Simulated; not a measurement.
Problem. The seaborgium ion Sg9+ is in [Hg] 5f12 6p5. Method: scalar-relativistic Kohn-Sham, BLYP, spin-polarised, spherical densities, finite nucleus; Fermi nuclear charge, rms radius of each element as measured or else 0.836 A^(1/3) + 0.57 fm; computed with a radial shooting solver on a logarithmic mesh with Libxc functionals. Open shells are filled with parallel spins first. One electron is removed from 5f, 5d, 6s, 6p in turn, with full relaxation. Which removal costs least, and what does each cost?

Solution. 6p 169.46 eV; 5f 173.66 eV; 6s 227.65 eV; 5d 341.80 eV. The 6p electron leaves first.

Run times: 5 timed runs behind this took 0.32 to 0.36 s of wall time each (median 0.34 s), on one thread (processor not recorded).
